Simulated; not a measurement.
Reaction (ligand exchange at a Zn–N bond): `C[N](C)[Zn][F]` + `O[SiH3]` → `[F][Zn][O][SiH3]` + `CNC`

Gas-phase electronic energies from the program, PBE0-D4/def2-TZVP geometries. CCSD(T)/CBS is the MP2 limit (def2-TZVPP, def2-QZVPP) plus CCSD(T) − MP2 in def2-TZVPP, frozen cores. DFT in def2-TZVPP. B3LYP here is the variant with VWN-RPA as its local correlation; programs differ in this. Scalar relativity is left out up to krypton. Each species was taken in one conformer, which may not be the lowest.

```tsv
level	ΔE (kcal/mol)	difference from CCSD(T)/CBS
revPBE-D4	-9.4	3.3
r2SCAN-D4	-11.1	1.6
r2SCAN0-D4	-12.1	0.6
ωB97X-V	-12.2	0.5
PBE	-9.9	2.8
revPBE	-10.6	2.1
B3LYP	-12.1	0.6
r2SCANh	-11.7	1.0
r2SCAN0	-12.2	0.5
BHLYP	-13.9	-1.2
CCSD/def2-SVP	-16.1	-3.4
MP2/def2-TZVPP	-11.4	1.3
CCSD(T)/def2-TZVPP	-12.3	0.4
MP2/def2-QZVPP	-11.9	0.8
SCS-MP2/def2-QZVPP	-13.2	-0.5
HF/CBS(def2)	-18.5	-5.8
CCSD(T)/CBS	-12.7	0
```

Q: What do rigid-rotor, harmonic-oscillator terms from PBE0-D4/def2-TZVP frequencies (298.15 K, 1 bar) make of the CCSD(T)/CBS value? (An estimate is asked.)

A: Computed: ΔZPE = +1.3 kcal/mol, ΔH = -11.6 kcal/mol, ΔS = 0 J/(mol·K), ΔG = -11.6 kcal/mol. Modes under 50 cm⁻¹ make the entropy rough.

Largest T1 diagnostic among the species: 0.017.

Leaving LDA and LC-ωPBE aside and taking each functional with its dispersion term where it has one, the values, not all of them listed here, spread over 4.0 kcal/mol, from BHLYP-D4 to PBE-D4. LDA lies +2.3 kcal/mol from PBE without D4. From PBE to PBE0 (25 % exact exchange), in def2-TZVPP and without D4, ΔE moves by −1.5 kcal/mol. At CCSD(T), def2-SVP lies −2.9 kcal/mol from the extrapolated value and def2-TZVPP +0.4 kcal/mol.

CCSD(T)/CBS has its own doubt, a few kJ/mol, so smaller differences from it don't rank the levels.

Wall-clock times of runs on species here (6 to 11 atoms): CCSD(T)/def2-SVP single point (2 runs), 0.4 to 1.4 s each on 2 threads; BHLYP-D4/def2-TZVPP single point (4 runs), 1 to 5.5 s each on 2 to 4 threads; wB97X-V/def2-TZVPP single point (4 runs), 3 to 13 s each on 2 to 4 threads; PBE0-D4/def2-TZVP vibrational analysis (4 runs), 22 s to 3.8 min each on 2 to 4 threads. The processor was Arm Neoverse V1 (where recorded). Some hosts were shared with other jobs. The program was a development build.
